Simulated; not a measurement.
Values are calculated unless marked as measured or tabulated.
All-electron atom: the berkelium ion Bk2+ in [Rn] 5f9.

Level of theory: scalar-relativistic Kohn-Sham, LDA (Slater exchange, Perdew-Wang correlation), spin-polarised, spherical densities, point nucleus; open shells are filled with parallel spins first (spin-orbit coupling, left out, can overturn this in heavy ions); hard spherical wall at 2.5 bohr (a radial shooting solver on a logarithmic mesh with Libxc functionals).

Energy parts (hartree):
part                       energy
total                 -32058.0114
kinetic                38731.7632
electron-nucleus      -82157.1012
Hartree                11873.5386
exchange-correlation    -506.2120

Orbitals (lengths in bohr, moments of r in powers of bohr):
| orbital | occ. | eigenvalue (hartree) | <r> | <r^2> | <1/r> | <r^4> |
|---|---|---|---|---|---|---|
| 1s up | 1 | -4860.591 | 0.01258 | 0.0002240 | 136.0 | 1.463e-07 |
| 1s down | 1 | -4860.592 | 0.01258 | 0.0002240 | 136.0 | 1.463e-07 |
| 2s up | 1 | -927.3576 | 0.05278 | 0.003325 | 32.06 | 0.00001951 |
| 2s down | 1 | -927.3563 | 0.05278 | 0.003325 | 32.06 | 0.00001951 |
| 2p up | 3 | -754.2091 | 0.05001 | 0.003070 | 25.85 | 0.00001888 |
| 2p down | 3 | -754.2079 | 0.05001 | 0.003070 | 25.85 | 0.00001888 |
| 3s up | 1 | -237.7360 | 0.1364 | 0.02133 | 11.74 | 0.0006874 |
| 3s down | 1 | -237.7137 | 0.1364 | 0.02133 | 11.74 | 0.0006873 |
| 3p up | 3 | -190.3282 | 0.1420 | 0.02342 | 10.02 | 0.0008581 |
| 3p down | 3 | -190.3049 | 0.1420 | 0.02342 | 10.02 | 0.0008581 |
| 3d up | 5 | -152.7546 | 0.1295 | 0.01959 | 9.235 | 0.0006672 |
| 3d down | 5 | -152.7357 | 0.1295 | 0.01959 | 9.235 | 0.0006671 |
| 4s up | 1 | -62.08803 | 0.2938 | 0.09737 | 5.139 | 0.01354 |
| 4s down | 1 | -62.07146 | 0.2938 | 0.09737 | 5.138 | 0.01353 |
| 4p up | 3 | -46.65516 | 0.3191 | 0.1156 | 4.444 | 0.01941 |
| 4p down | 3 | -46.63986 | 0.3191 | 0.1156 | 4.444 | 0.01940 |
| 4d up | 5 | -32.37368 | 0.3302 | 0.1253 | 4.013 | 0.02401 |
| 4d down | 5 | -32.35684 | 0.3301 | 0.1252 | 4.013 | 0.02397 |
| 4f up | 7 | -17.64428 | 0.3218 | 0.1206 | 3.674 | 0.02545 |
| 4f down | 7 | -17.62077 | 0.3217 | 0.1205 | 3.675 | 0.02537 |
| 5s up | 1 | -13.88183 | 0.6018 | 0.4050 | 2.356 | 0.2296 |
| 5s down | 1 | -13.81005 | 0.6009 | 0.4037 | 2.361 | 0.2282 |
| 5p up | 3 | -9.00308 | 0.6828 | 0.5236 | 2.006 | 0.3920 |
| 5p down | 3 | -8.91353 | 0.6816 | 0.5218 | 2.011 | 0.3894 |
| 5d up | 5 | -4.23736 | 0.7983 | 0.7246 | 1.666 | 0.7926 |
| 5d down | 5 | -4.13396 | 0.7971 | 0.7228 | 1.671 | 0.7906 |
| 5f up | 7 | 0.04602 | 1.098 | 1.377 | 1.160 | 2.864 |
| 5f down | 2 | 0.14981 | 1.103 | 1.391 | 1.156 | 2.924 |
| 6s up | 1 | -1.92481 | 1.282 | 1.802 | 1.019 | 4.234 |
| 6s down | 1 | -1.83106 | 1.287 | 1.814 | 1.014 | 4.291 |
| 6p up | 3 | -0.65456 | 1.431 | 2.223 | 0.8915 | 6.176 |
| 6p down | 3 | -0.57622 | 1.436 | 2.238 | 0.8861 | 6.247 |
| 6d up | 0 | 0.84816 | 1.542 | 2.587 | 0.8391 | 8.213 |
| 6d down | 0 | 0.91232 | 1.546 | 2.600 | 0.8354 | 8.279 |
| 7s up | 0 | 2.23956 | 1.562 | 2.749 | 0.9256 | 9.961 |
| 7s down | 0 | 2.30339 | 1.560 | 2.746 | 0.9270 | 9.957 |
| 7p up | 0 | 3.62396 | 1.530 | 2.680 | 0.9571 | 9.852 |
| 7p down | 0 | 3.69017 | 1.528 | 2.675 | 0.9579 | 9.834 |

The highest occupied level is 5f down at 4.077 eV. The pressure on the wall is 3140 GPa. The density falls to 0.001 e/bohr^3 at r = 2.43 bohr. Spin moment in Bohr magnetons: 5.

Run time: the calculation behind this took 0.35 s of wall time on one thread (processor not recorded).
